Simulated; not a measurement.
`CC(C)(C)C[SiH3]` + `O[SiH2]S` → `O[SiH2]SC[SiH3]` + `CC(C)C`  (substitution at a C–C bond)

Program: an electronic-structure code. Geometries: PBE0-D4/def2-TZVP. ΔE: electronic, gas phase. CBS: MP2 limit from def2 TZ/QZ plus the TZ coupled-cluster correction, frozen cores. Functionals use def2-TZVPP. Each species was taken in one conformer, which may not be the lowest.

```
          species  r2SCAN energy (Eh)
`CC(C)(C)C[SiH3]`          -488.38168
       `O[SiH2]S`          -765.35566
`O[SiH2]SC[SiH3]`         -1095.32350
         `CC(C)C`          -158.40730
```

(1) Work out ΔE.

Largest T1 diagnostic among the species: 0.012.

Results:

(1) ΔE = (-1095.32350) + (-158.40730) − (-488.38168) − (-765.35566) = 0.00654 Eh = +17.2 kJ/mol. CCSD(T)/CBS gives +21.3 kJ/mol.

The D4 term adds +5.0 kJ/mol with B3LYP and +3.2 kJ/mol with PBE0; it sums over pairs of atoms, weighted by their polarisabilities, and B3LYP, whose exchange is more repulsive, gets the larger term. In def2-TZVPP, CCSD(T) changes the Hartree–Fock value by +13.3 kJ/mol (the triples alone add +0.7 kJ/mol) and MP2 changes it by +14.1 kJ/mol.

B3LYP here is the variant with VWN-RPA as its local correlation; programs differ in this.

Wall-clock times of runs on species here: PBE0-D4/def2-TZVP vibrational analysis (2 runs), 83 s to 1.9 min each. They ran on 2 to 4 threads of AMD EPYC 7571 or Intel Xeon 6975P-C. Shared hosts; development build.
